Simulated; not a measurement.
Es77+, 22 electrons, occupied as [Ar] 3d4 (the NIST ground configuration).

Method: Dirac Kohn-Sham, PBE, spin-unpolarised, spherical densities, finite nucleus; open shells fill j = l - 1/2 first; Fermi nuclear charge, rms radius 5.85 fm (estimated from 0.836 A^(1/3) + 0.57 fm); computed with a radial shooting solver on a logarithmic mesh with Libxc functionals.

Energy parts (hartree):
total: -27056.7457
kinetic: 36178.9750
electron-nucleus: -65831.1881
Hartree: 2902.0029
exchange-correlation: -306.5355

Orbitals (lengths in bohr, moments of r in powers of bohr; r(90%) holds 90 % of the orbital's charge):
| orbital | occ. | eigenvalue (hartree) | r(90%) |
|---|---|---|---|
| 1s1/2 | 2 | -5329.050 | 0.0228 |
| 2s1/2 | 2 | -1208.874 | 0.0797 |
| 2p1/2 | 2 | -1179.631 | 0.0684 |
| 2p3/2 | 4 | -973.5520 | 0.0830 |
| 3s1/2 | 2 | -460.8665 | 0.186 |
| 3p1/2 | 2 | -448.8540 | 0.178 |
| 3p3/2 | 4 | -395.4347 | 0.201 |
| 3d3/2 | 4 | -378.8510 | 0.177 |
| 3d5/2 | 0 | -367.9964 | 0.183 |

The highest occupied level is 3d3/2 at -10309.1 eV. For comparison, the ionisation energy in NIST's Atomic Spectra Database is 10400 eV (theoretical). In exact Kohn-Sham theory the highest level is minus the ionisation energy, but local and semilocal functionals leave it too shallow, through self-interaction and a potential that decays too fast; potentials with the right tail come closer.

Beside tabulated values, note that spin-unpolarised runs miss the spin-polarisation part of the exchange energy of open shells.

Time and hardware: the run behind this took 0.07 s of wall time on one thread (processor not recorded).
